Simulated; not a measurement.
Values are calculated unless marked as measured or tabulated.
Cm, configuration [Rn] 5f7 6d1 7s2 (the NIST ground configuration).

Level of theory: scalar-relativistic Kohn-Sham, LB94 model potential, spin-unpolarised, spherical densities, finite nucleus; Fermi nuclear charge, rms radius 5.8153 fm (a radial shooting solver on a logarithmic mesh with Libxc functionals).

Energy parts (Ry):
kinetic: 74856.4391
electron-nucleus: -159363.1061
Hartree: 23126.4672
(The LB94 potential has no energy functional, so no total or exchange-correlation energy is given.)

Orbitals (lengths in bohr, moments of r in powers of bohr):
| orbital | occ. | eigenvalue (Ry) | <r> |
|---|---|---|---|
| 1s | 2 | -9488.204 | 0.01279 |
| 2s | 2 | -1805.765 | 0.05363 |
| 2p | 6 | -1478.123 | 0.05056 |
| 3s | 2 | -463.1652 | 0.1385 |
| 3p | 6 | -373.1414 | 0.1436 |
| 3d | 10 | -299.8027 | 0.1309 |
| 4s | 2 | -121.4692 | 0.2990 |
| 4p | 6 | -92.21348 | 0.3238 |
| 4d | 10 | -64.37141 | 0.3349 |
| 4f | 14 | -35.48956 | 0.3267 |
| 5s | 2 | -27.94823 | 0.6111 |
| 5p | 6 | -18.61183 | 0.6910 |
| 5d | 10 | -9.29817 | 0.8030 |
| 5f | 7 | -0.87554 | 1.207 |
| 6s | 2 | -4.49699 | 1.335 |
| 6p | 6 | -2.25073 | 1.669 |
| 6d | 1 | -0.42425 | 2.866 |
| 7s | 2 | -0.57598 | 3.619 |

The highest occupied level is 6d at -5.772 eV. The density falls to 0.001 e/bohr^3 at r = 5.04 bohr. Summed over all electrons, <r^2> = 90.48 bohr^2, which gives a Langevin (diamagnetic) susceptibility term of -71.7 x 10^-6 cm^3/mol. The electron density at the nucleus is 9.667e+06 e/bohr^3 (large components only).

Time and hardware: the run behind this took 2.5 s of wall time on one thread (processor not recorded).
